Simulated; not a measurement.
The fermium ion Fm10+, 90 electrons, occupied as [Rn] 5f4. Calculated with a radial shooting solver on a logarithmic mesh with Libxc functionals: Dirac Kohn-Sham, LB94 model potential, spin-unpolarised, spherical densities, finite nucleus; open shells fill j = l - 1/2 first; Fermi nuclear charge, rms radius 5.89 fm (estimated from 0.836 A^(1/3) + 0.57 fm).

Unscreened Slater integrals over Kohn-Sham orbitals (hartree). Large and small components are both included. Empty in this configuration: 5f7/2.

| integral | value |
|---|---|
| F0(6p3/2,6p3/2) | 0.66622 |
| F2(6p3/2,6p3/2) | 0.36795 |
| F0(6p3/2,5f5/2) | 0.76953 |
| F2(6p3/2,5f5/2) | 0.32338 |
| G2(6p3/2,5f5/2) | 0.15200 |
| G4(6p3/2,5f5/2) | 0.12444 |
| F0(6p3/2,6p1/2) | 0.70277 |
| G2(6p3/2,6p1/2) | 0.35523 |
| F0(6p3/2,6s1/2) | 0.71929 |
| G1(6p3/2,6s1/2) | 0.42594 |
| F0(6p3/2,5f7/2) | 0.76669 |
| F2(6p3/2,5f7/2) | 0.32650 |
| G2(6p3/2,5f7/2) | 0.15847 |
| G4(6p3/2,5f7/2) | 0.12881 |
| F0(5f5/2,5f5/2) | 1.0298 |
| F2(5f5/2,5f5/2) | 0.53076 |
| F4(5f5/2,5f5/2) | 0.35532 |
| F0(5f5/2,6p1/2) | 0.84194 |
| G2(5f5/2,6p1/2) | 0.23306 |
| F0(5f5/2,6s1/2) | 0.87839 |
| G3(5f5/2,6s1/2) | 0.23503 |
| F0(5f5/2,5f7/2) | 1.0216 |
| F2(5f5/2,5f7/2) | 0.52667 |
| F4(5f5/2,5f7/2) | 0.35255 |
| G2(5f5/2,5f7/2) | 0.52563 |
| G4(5f5/2,5f7/2) | 0.35196 |
| G6(5f5/2,5f7/2) | 0.26197 |
| F0(6p1/2,6p1/2) | 0.75071 |
| F0(6p1/2,6s1/2) | 0.77286 |
| G1(6p1/2,6s1/2) | 0.53754 |
| F0(6p1/2,5f7/2) | 0.83814 |
| G4(6p1/2,5f7/2) | 0.18542 |
| F0(6s1/2,6s1/2) | 0.79793 |
| F0(6s1/2,5f7/2) | 0.87402 |
| G3(6s1/2,5f7/2) | 0.24139 |
| F0(5f7/2,5f7/2) | 1.0136 |
| F2(5f7/2,5f7/2) | 0.52296 |
| F4(5f7/2,5f7/2) | 0.35013 |
| F6(5f7/2,5f7/2) | 0.26059 |

The run behind this took 0.18 s (wall time) on one thread (processor not recorded).
